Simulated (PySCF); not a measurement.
The aim was a calculation of CH₅NSn, singlet, geometry from GFN2-xTB (such geometries of metal compounds can be far from the true shape) (core potentials on Sn) with PySCF with WB97X/def2-SVP.

The PySCF input:
```python
from pyscf import gto, scf, dft

mol = gto.M(
    atom='''
Sn   -0.13743795   -0.03008657    0.38988405
C     0.73312958    1.59937618   -0.91756721
H     0.71194459    2.58319704   -0.44850715
H     0.18938940    1.67495171   -1.85872967
H     1.77264621    1.38144831   -1.16323753
N    -0.02950565   -1.43352212   -1.07372980
H     0.31642037   -1.29748847   -2.01223802
H    -0.31074070   -2.39938257   -0.98997816
''',
    basis='def2-svp',
    ecp={'Sn': 'def2-svp'},
    verbose=3,
)

mf = dft.RKS(mol)
mf.xc = 'wb97x'
mf.omega = 0.5669
mf.kernel()
```

What the program printed (banner, timings and long lists left out):

```
converged SCF energy = -310.135117459296
```

Question: Diagnose this run.

Answer: Omega was given in inverse ångström, but PySCF reads inverse bohr. The run ends without an error, but with the wrong result: -310.13512 Eh against -310.10376 Eh for the correct input (-19.68 kcal/mol). Mend: drop the line or give bohr^-1.
```diff
 mf.xc = 'wb97x'
-mf.omega = 0.5669
 mf.kernel()
```
